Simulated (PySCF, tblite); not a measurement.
Isomers of C2H10N2Si. Computed values, GFN2-xTB/tblite, gas phase, harmonic and unscaled. Errors from tens to a few hundred cm⁻¹ against measured bands are possible. Modes of hydrogen on silicon can be 10 to 20 % off. One conformer each.

Electronic energies: PBE0/pcSseg-1 single points on the GFN2-xTB geometries (PySCF, gas phase).

```
      SMILES  electronic energy, lowest = 0 (kcal/mol)
  CCN[SiH2]N                                      28.0
CN(C)[SiH2]N                                      34.8
 C[SiH](C)NN                                      52.4
C[Si](C)(N)N                                       0.0
```

Problem. How do GFN2-xTB zero-point energies change the relative energies?

Solution. 
```csv
SMILES,ZPE (kcal/mol),of it from modes above 1550 cm⁻¹,electronic (kcal/mol),"with ZPE, lowest = 0 (kcal/mol)",lowest mode (cm⁻¹),rings
C[Si](C)(N)N,78.4,46.1,0.0,0.0,91,0
CCN[SiH2]N,77.5,42.5,28.0,27.0,63,0
CN(C)[SiH2]N,76.9,41.6,34.8,33.3,75,0
C[SiH](C)NN,77.4,45.7,52.4,51.4,81,0
```

The zero-point energies span 1.5 kcal/mol, from `CN(C)[SiH2]N` to `C[Si](C)(N)N`. The order is unchanged.

Problem. And how do the electronic energies of GFN2-xTB itself compare?

Solution. `C[Si](C)(N)N` 15.4; `CCN[SiH2]N` 0.0; `CN(C)[SiH2]N` 1.4; `C[SiH](C)NN` 46.7 kcal/mol, lowest = 0. Against the energies above, taken from the same isomer `C[Si](C)(N)N`, the largest difference is 48.8 kcal/mol.

Problem. What do entropy and thermal enthalpy add at 298.15 K and 1 bar (rigid rotor, harmonic oscillator, one conformer each)?

Solution. 
```csv
SMILES,point group,symmetry number,S (cal/(mol K)),H − H(0) (kcal/mol),ZPE + H − H(0) − TS (kcal/mol)
C[Si](C)(N)N,C2,2,89.9,6.51,58.1
CCN[SiH2]N,C1,1,86.3,5.66,57.4
CN(C)[SiH2]N,C1,1,85.6,5.72,57.1
C[SiH](C)NN,C1,1,90.7,6.26,56.6
```

Wall-clock times with 15 atoms in the input, where recorded: PBE0/pcSseg-1 NMR shielding in PySCF (4 runs), 14 to 39 s each. They ran on one thread of Arm Neoverse N1 (where recorded). The times give a sense of scale. Some hosts were shared, so the times are rough.
